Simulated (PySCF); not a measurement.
C2H7NSi, SMILES N1C[SiH2]C1. Atoms are numbered in the order given.

```xyz
11

C     -0.4438     0.1252    -1.1607
N     -1.2480    -0.2691     0.0000
C     -0.4438     0.1252     1.1607
Si     1.0537    -0.0399     0.0000
H     -0.5517    -0.5423    -2.0309
H     -0.5924     1.1719    -1.5025
H     -2.2168     0.0442     0.0000
H     -0.5924     1.1719     1.5025
H     -0.5517    -0.5423     2.0309
H      2.1097     1.0190     0.0000
H      1.7051    -1.3828     0.0000
```

Geometry: PBE0-D3(BJ)/def2-SVP.

All values below come from PBE/def2-TZVP in PySCF.

ESP charges are fitted to the potential on shells at 1.4 to 2.0 van der Waals radii. Atomic charges (e):

```csv
atom,Mulliken,meta-Löwdin,ESP fit,Löwdin,IAO
C1,-0.23,-0.35,-0.06,-0.42,-0.43
N2,-0.27,-0.35,-0.57,-0.02,-0.41
C3,-0.23,-0.35,-0.06,-0.42,-0.43
Si4,0.19,0.57,0.18,0.29,0.72
H5,0.11,0.12,0.07,0.12,0.14
H6,0.09,0.09,0.06,0.12,0.12
H7,0.18,0.21,0.32,0.15,0.25
H8,0.09,0.09,0.06,0.12,0.12
H9,0.11,0.12,0.07,0.12,0.14
H10,-0.03,-0.09,-0.06,-0.04,-0.12
H11,-0.02,-0.08,-0.03,-0.03,-0.11
```

**Question.** Give the Mayer and Wiberg (Löwdin basis) orders of the bonds. (An estimate is asked for; the answer gives what the named calculation found.)

**Answer.** 
```tsv
bond	Mayer	Wiberg
C1–N2	1.01	1.35
N2–C3	1.01	1.35
C1–Si4	0.99	1.11
C3–Si4	0.99	1.11
C1–H5	0.95	0.90
C1–H6	0.93	0.88
N2–H7	0.91	0.91
C3–H8	0.93	0.88
C3–H9	0.95	0.90
Si4–H10	0.93	0.94
Si4–H11	0.94	0.93
```
